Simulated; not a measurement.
A set of 12 reactions (ligand exchange), with CCSD(T)/CBS values in kJ/mol:

```
                                                             reaction      ΔE
              `F[SiH](F)C#C[SiH3]` + H–F → `F[SiH](F)F` + `C#C[SiH3]`  -117.0
                      `[F][GaH][I]` + `C[SeH]` → `C[Se][GaH][F]` + HI    22.3
           `C[NH][Al]([Cl])[Cl]` + H–F → `[F][Al]([Cl])[Cl]` + CH₃NH₂   -77.5
                                   `NCBBr` + CH₃OH → `COBBr` + CH₃NH₂  -136.3
                         `[NH2][Mg][F]` + HCl → `[NH2][Mg][Cl]` + H–F   -25.0
   `[NH2][GeH2][OH]` + `N[SiH](O)F` → `[NH2][GeH2][O][SiH](N)F` + H₂O   -31.7
               `C[SiH](N)O[SiH3]` + CH₃OH → `CO[SiH](N)O[SiH3]` + CH₄  -119.0
                   `S=C[SiH2][SeH]` + CH₃SH → `CS[SiH2][SeH]` + `C=S`   -61.9
        `F[SiH2][O][ZnH]` + `O[SiH3]` → `[SiH3][O][ZnH]` + `O[SiH2]F`     6.6
      `[SiH3][AlH][GeH3]` + `O[SiH3]` → `[SiH3][O][AlH][SiH3]` + GeH₄  -134.7
`OB(O)OB(O)O` + `O[Si](Cl)(Cl)Cl` → `OB(O)O[Si](Cl)(Cl)Cl` + `OB(O)O`   -10.3
                       `OCB(F)O[SiH3]` + HBr → `OCB(F)Br` + `O[SiH3]`    68.0
```

Isolated molecules relaxed with PBE0-D4/def2-TZVP; ΔE leaves out vibrations. CBS: MP2 limit from def2 TZ/QZ plus the TZ coupled-cluster correction, frozen cores. This one scheme is used for every species. DFT in def2-TZVPP. def2 core potentials past Kr. For Br, Ga, Ge, I, Mg, Se outer-core shells are correlated without core-valence functions, which leaves a few kJ/mol of doubt a bond. Scalar relativity is left out up to krypton. Each species was taken in one conformer, which may not be the lowest.

Task: Give the mean, mean absolute and largest difference (level minus CCSD(T)/CBS, kJ/mol) for: ωB97X-V, B2PLYP, PBE, r2SCAN, PBE0, SCS-MP2/def2-TZVPP, CCSD/def2-TZVPP, CCSD(T)/def2-TZVPP, HF/def2-QZVPP, MP2/def2-QZVPP, SCS-MP2/def2-QZVPP, HF/CBS(def2), MP2/CBS(def2), CCSD/CBS(def2). (Estimate.)

Result: the program gave:
```
             level  mean  mean absolute  largest
           ωB97X-V   0.1            2.2     -4.0
            B2PLYP  -0.7            4.3     -7.9
               PBE   3.9            6.8     18.6
            r2SCAN  -0.4            2.4      6.1
              PBE0   2.6            4.4     13.5
SCS-MP2/def2-TZVPP  -1.3            3.7    -11.9
   CCSD/def2-TZVPP  -0.4            2.7      7.1
CCSD(T)/def2-TZVPP  -0.2            1.6      3.9
     HF/def2-QZVPP  -4.4           12.8    -23.2
    MP2/def2-QZVPP  -1.0            2.2     -7.8
SCS-MP2/def2-QZVPP  -1.3            3.5    -11.9
      HF/CBS(def2)  -4.4           12.9    -23.6
     MP2/CBS(def2)  -0.8            2.2     -6.2
    CCSD/CBS(def2)  -0.2            1.6     -3.5
```

The largest T1 diagnostic in the set is 0.016, for `C=S` (customary mark 0.02).

CCSD(T)/CBS is a level of theory with its own doubt, and the functionals carry their triple-zeta basis error, so these figures describe this set and don't rank the functionals.

Wall times of runs on species here (2 to 15 atoms): PBE0-D4/def2-TZVPP single point (42 runs), 0.15 to 13 s each on 2 to 4 threads, plus one NVIDIA H100 GPU for 4 of the runs; wB97X-V/def2-TZVPP single point (42 runs), 0.4 to 29 s each on 2 to 4 threads, plus one NVIDIA H100 GPU for 4 of the runs; CCSD(T)/def2-QZVPP single point (13 runs), 0.75 to 87 s each on 2 to 4 threads, plus one NVIDIA H100 GPU for 2 of the runs; CCSD(T)/def2-TZVPP single point (40 runs), 0.25 s to 8.9 min each on 2 to 4 threads, plus one NVIDIA H100 GPU for 6 of the runs; PBE0-D4/def2-TZVP relaxation (42 runs), 0.65 s to 3.3 min each on 2 to 4 threads, plus one NVIDIA H100 GPU for 4 of the runs; PBE0-D4/def2-TZVP vibrational analysis (31 runs), 0.8 s to 7.1 min each on 2 to 4 threads. They ran on various AMD EPYC, Arm Neoverse and Intel Xeon processors (where recorded). Some hosts and some GPUs were shared with other jobs. The program was a development build.
